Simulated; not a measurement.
C III, configuration [He] 2s1 3s1 (not the ground configuration).

All-electron calculation, scalar-relativistic Kohn-Sham, PBE, spin-polarised, spherical densities, point nucleus; open shells are filled with parallel spins first. Program: a radial shooting solver on a logarithmic mesh with Libxc functionals.

Energy parts (hartree):
| part | energy |
|---|---|
| total | -35.42952 |
| kinetic | 35.39974 |
| electron-nucleus | -77.25843 |
| Hartree | 10.56857 |
| exchange-correlation | -4.13941 |

Orbitals (lengths in bohr, moments of r in powers of bohr; <r^-3> diverges for s and p1/2; r(max) is where P^2 peaks):
orbital  occ.  eigenvalue (hartree)  r(max)   <1/r>  <r^-3>     <r>
1s up       1             -11.83562  0.1736   5.665       -  0.2695
1s down     1             -11.78969  0.1738   5.663       -  0.2694
2s up       1              -1.79836   1.078   1.132       -   1.286
3s up       1              -0.58631   3.160  0.4154       -   3.383

The highest occupied level is 3s up at -15.954 eV. The density falls to 0.001 e/bohr^3 at r = 4.27 bohr.

Timing: the calculation behind this took 0.09 s of wall time on one thread (processor not recorded).
